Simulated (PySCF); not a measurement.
Gd(HCOO)3: from a saddle point downhill

PySCF 2.14.0, RKS PBE0, Gd lcecp-1-SVP with ECP53, O def2-SVP, C def2-SVP, H def2-SVP; non-relativistic Hamiltonian with scalar-relativistic core potentials where named; density fitting; no spin-orbit coupling. Relaxed within the symmetry of its start, the geometry (D3h) is

```xyz
13

Gd    0.0000    0.0000    0.0000
O     2.0832    0.0000    1.0988
O     2.0832    0.0000   -1.0988
C     2.7006    0.0000    0.0000
H     3.8107    0.0000    0.0000
O    -1.0416    1.8041    1.0988
O    -1.0416    1.8041   -1.0988
C    -1.3503    2.3388    0.0000
H    -1.9054    3.3002    0.0000
O    -1.0416   -1.8041    1.0988
O    -1.0416   -1.8041   -1.0988
C    -1.3503   -2.3388    0.0000
H    -1.9054   -3.3002    0.0000
```

and its lowest harmonic modes are -59, 18, 18, 53, 72, 72 cm⁻¹ (negative: unstable). It was moved along the lowest mode and relaxed again, within the group D3 that the move left.

Q: Where does it end, and how much lower?

A: In D3, 0.007 eV lower, after 10 steps:
```xyz
13

Gd    0.0000    0.0000    0.0000
O     2.0826   -0.1811    1.0837
O     2.0826    0.1811   -1.0837
C     2.7001    0.0000    0.0000
H     3.8102    0.0000    0.0000
O    -0.8845    1.8942    1.0837
O    -1.1982    1.7131   -1.0837
C    -1.3500    2.3383    0.0000
H    -1.9051    3.2997    0.0000
O    -1.1982   -1.7131    1.0837
O    -0.8845   -1.8942   -1.0837
C    -1.3500   -2.3383    0.0000
H    -1.9051   -3.2997    0.0000
```

Q: How do the contacts change?

A: 
| contact | saddle (Å) | end (Å) |
| --- | --- | --- |
| Gd1–O2 (HCOO) | 2.355 | 2.355 |
| Gd1–O6 (HCOO) | 2.355 | 2.355 |
| Gd1–O10 (HCOO) | 2.355 | 2.355 |
| Gd1–O7 (HCOO) | 2.355 | 2.355 |


Q: Is the end a minimum?

A: Yes; lowest modes 59, 65, 65, 66, 79, 79 cm⁻¹.

An lcecp potential fixes the number of 4f electrons, so in runs with it no electron can move into or out of that shell.

State: singlet in the valence, with the 4f electrons in the core potential.

Cost: 4 timed runs behind this (inputs of 13 atoms) needed 1.8 to 4.6 min of wall time each, on 4 threads of Intel Xeon at 2.7 GHz. The hosts were shared with other jobs.
